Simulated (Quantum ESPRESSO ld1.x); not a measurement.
The numbers below are computed, except where a source is named.
Task: These are the eigenvalues of the occupied orbitals of an atom or ion with whole-number occupations (eV). Level of theory: Dirac Kohn-Sham, LDA (Slater exchange, VWN5 correlation), spin-unpolarised, spherical densities, point nucleus (ld1.x of Quantum ESPRESSO 7.5).

orbital  eigenvalue
1s1/2      -95715.5
2s1/2      -17362.2
2p1/2      -16699.6
2p3/2      -14101.6
3s1/2      -4258.12
3p1/2      -3958.01
3p3/2      -3372.40
3d3/2      -2883.29
3d5/2      -2760.09
4s1/2      -1025.13
4p1/2      -893.583
4p3/2      -747.045
4d3/2      -533.716
4d5/2      -506.390
4f5/2      -228.040
4f7/2      -221.534
5s1/2      -215.649
5p1/2      -168.340
5p3/2      -137.895
5d3/2      -70.1608
5d5/2      -66.0410
6s1/2      -43.4465
6p1/2      -31.3029
6p3/2      -26.8325
7p1/2      -10.6090

Which element is it, and in what charge state? The configuration may be excited. Open shells, if any, fill j = l - 1/2 first.

Result: Z = 85, astatine, charge +2: At2+ in [Xe] 4f14 5d9 6s2 6p3 7p1. The list shows which subshells hold electrons but not how many an open one holds; the 1s level, -3517.5 hartree, gives Z - s = 83.9 by -(Z - s)^2/2, which with screening and relativity narrows Z to a few neighbours, and the depths of the outer levels then fix element, charge and occupations together.

The calculation behind this needed 1.8 s (wall time) on one thread (processor not recorded).
